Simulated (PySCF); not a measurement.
Isomers of C5H10Cl2OSi2.

All values: PBE0/pcSseg-1 (PySCF) at GFN2-xTB geometries, gas phase, one conformer each.

Task: Rank by HOMO–LUMO gap, highest first.
A. `[CH:1]#[C:2][C@@H:3]([Cl:4])[SiH2:5][Si@H:6]([CH2:7][Cl:8])[O:9][CH3:10]` with C2–C3–Si5–Si6 -56°, C3–Si5–Si6–C7 -58°, Si5–Si6–C7–Cl8 -175°, Si5–Si6–O9–C10 180°
B. `[OH:1][CH2:2][CH2:3][C:4]1=[C:5]([CH:6]([Cl:7])[Cl:8])[SiH2:9][SiH2:10]1` with H–O1–C2–C3 173°, O1–C2–C3–C4 -55°, C2–C3–C4–C5 -153°, C4–C5–C6–Cl7 65°
C. `[CH:1]#[C:2][C@@H:3]([Cl:4])[Si@@H:5]([O:6][CH3:7])[SiH2:8][CH2:9][Cl:10]` with C2–C3–Si5–O6 -51°, C3–Si5–O6–C7 -52°, C3–Si5–Si8–C9 -65°, Si5–Si8–C9–Cl10 176°

Result: A (6.94 eV), C (6.63 eV), B (6.28 eV).

Task: Rank by dipole moment, highest first.
A. `[CH:1]#[C:2][C@@H:3]([Cl:4])[Si@@H:5]([O:6][CH3:7])[SiH2:8][CH2:9][Cl:10]` with C2–C3–Si5–O6 -51°, C3–Si5–O6–C7 -52°, C3–Si5–Si8–C9 -65°, Si5–Si8–C9–Cl10 176°
B. `[CH2:1]=[CH:2][Si@@H:3]([C:4](=[CH2:5])[O:6][SiH3:7])[CH:8]([Cl:9])[Cl:10]` with C1–C2–Si3–C4 80°, C2–Si3–C4–C5 -13°, Si3–C4–O6–Si7 -175°, C2–Si3–C8–Cl9 -58°
C. `[OH:1][CH2:2][CH2:3][C:4]1=[C:5]([CH:6]([Cl:7])[Cl:8])[SiH2:9][SiH2:10]1` with H–O1–C2–C3 173°, O1–C2–C3–C4 -55°, C2–C3–C4–C5 -153°, C4–C5–C6–Cl7 65°

Result: C (3.18 D), B (2.67 D), A (1.73 D).

Task: Rank by LUMO energy, lowest first.
A. `[OH:1][CH2:2][CH2:3][C:4]1=[C:5]([CH:6]([Cl:7])[Cl:8])[SiH2:9][SiH2:10]1` with H–O1–C2–C3 173°, O1–C2–C3–C4 -55°, C2–C3–C4–C5 -153°, C4–C5–C6–Cl7 65°
B. `[CH:1]#[C:2][C@@H:3]([Cl:4])[Si@@H:5]([O:6][CH3:7])[SiH2:8][CH2:9][Cl:10]` with C2–C3–Si5–O6 -51°, C3–Si5–O6–C7 -52°, C3–Si5–Si8–C9 -65°, Si5–Si8–C9–Cl10 176°
C. `[CH2:1]=[CH:2][Si@@H:3]([C:4](=[CH2:5])[O:6][SiH3:7])[CH:8]([Cl:9])[Cl:10]` with C1–C2–Si3–C4 80°, C2–Si3–C4–C5 -13°, Si3–C4–O6–Si7 -175°, C2–Si3–C8–Cl9 -58°

Result: A (-1.22 eV), B (-1.05 eV), C (-0.73 eV).

All values together:

```
                           SMILES  μ (D)  HOMO (eV)  LUMO (eV)  lowest IAO charge (e)  highest IAO charge (e)  lowest Hirshfeld charge (e)  highest Hirshfeld charge (e)
 C#C[C@@H](Cl)[SiH2][Si@H](CCl)OC   1.83      -7.69      -0.75             -0.641 (O)             +0.887 (Si)                   -0.227 (O)                   +0.328 (Si)
  C=C[Si@@H](C(=C)O[SiH3])C(Cl)Cl   2.67      -7.31      -0.73             -0.594 (O)             +0.912 (Si)                   -0.193 (O)                   +0.391 (Si)
C#C[C@@H](Cl)[Si@@H](OC)[SiH2]CCl   1.73      -7.68      -1.05             -0.637 (O)             +0.880 (Si)                   -0.222 (O)                   +0.331 (Si)
    OCCC1=C(C(Cl)Cl)[SiH2][SiH2]1   3.18      -7.50      -1.22             -0.531 (O)             +0.493 (Si)                   -0.176 (O)                   +0.230 (Si)
```

Conformers: `[CH:1]#[C:2][C@@H:3]([Cl:4])[SiH2:5][Si@H:6]([CH2:7][Cl:8])[O:9][CH3:10]` with C2–C3–Si5–Si6 -56°, C3–Si5–Si6–C7 -58°, Si5–Si6–C7–Cl8 -175°, Si5–Si6–O9–C10 180°; `[CH2:1]=[CH:2][Si@@H:3]([C:4](=[CH2:5])[O:6][SiH3:7])[CH:8]([Cl:9])[Cl:10]` with C1–C2–Si3–C4 80°, C2–Si3–C4–C5 -13°, Si3–C4–O6–Si7 -175°, C2–Si3–C8–Cl9 -58°; `[CH:1]#[C:2][C@@H:3]([Cl:4])[Si@@H:5]([O:6][CH3:7])[SiH2:8][CH2:9][Cl:10]` with C2–C3–Si5–O6 -51°, C3–Si5–O6–C7 -52°, C3–Si5–Si8–C9 -65°, Si5–Si8–C9–Cl10 176°; `[OH:1][CH2:2][CH2:3][C:4]1=[C:5]([CH:6]([Cl:7])[Cl:8])[SiH2:9][SiH2:10]1` with H–O1–C2–C3 173°, O1–C2–C3–C4 -55°, C2–C3–C4–C5 -153°, C4–C5–C6–Cl7 65°.

Cost: 4 timed runs behind this (PBE0/pcSseg-1 NMR shielding; inputs of 20 atoms) took 71 s to 2.1 min of wall time each, on one thread of Arm Neoverse N1 or Arm Neoverse V1. The hosts were shared, so the times are rough.
